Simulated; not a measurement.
Question: The mean radii <r> (bohr) of the occupied orbitals of an atom or ion are listed with their occupations. Calculated with a radial shooting solver on a logarithmic mesh with Libxc functionals: Dirac Kohn-Sham, RPBE, spin-unpolarised, spherical densities, finite nucleus; Fermi nuclear charge, rms radius of each element as measured or else 0.836 A^(1/3) + 0.57 fm.

| orbital | occ. | <r> |
|---|---|---|
| 1s1/2 | 2 | 0.01529 |
| 2s1/2 | 2 | 0.06359 |
| 2p1/2 | 2 | 0.05196 |
| 2p3/2 | 4 | 0.06126 |
| 3s1/2 | 2 | 0.1653 |
| 3p1/2 | 2 | 0.1559 |
| 3p3/2 | 4 | 0.1728 |
| 3d3/2 | 4 | 0.1498 |
| 3d5/2 | 6 | 0.1548 |
| 4s1/2 | 2 | 0.3631 |
| 4p1/2 | 2 | 0.3632 |
| 4p3/2 | 4 | 0.3982 |
| 4d3/2 | 4 | 0.3999 |
| 4d5/2 | 6 | 0.4109 |
| 4f5/2 | 6 | 0.4147 |
| 4f7/2 | 8 | 0.4206 |
| 5s1/2 | 2 | 0.7894 |
| 5p1/2 | 2 | 0.8345 |
| 5p3/2 | 4 | 0.9194 |
| 5d3/2 | 4 | 1.093 |
| 5d5/2 | 6 | 1.127 |
| 6s1/2 | 2 | 1.837 |
| 5f5/2 | 2 | 2.690 |

Name the element and its charge. Open shells, if any, fill j = l - 1/2 first.

Answer: Z = 85, astatine, charge +3: At3+ in [Hg] 5f2. The 1s radius gives Z: for a bare nucleus <r> = (2 gamma + 1)/(2Z) with gamma = sqrt(1 - (Z/c)^2), 0.01511 bohr for Z = 85, and screening makes it slightly larger (0.01529 here). The occupations add up to 82, and the charge is Z minus that.

The run behind this took 0.25 s of wall time on one thread (processor not recorded).
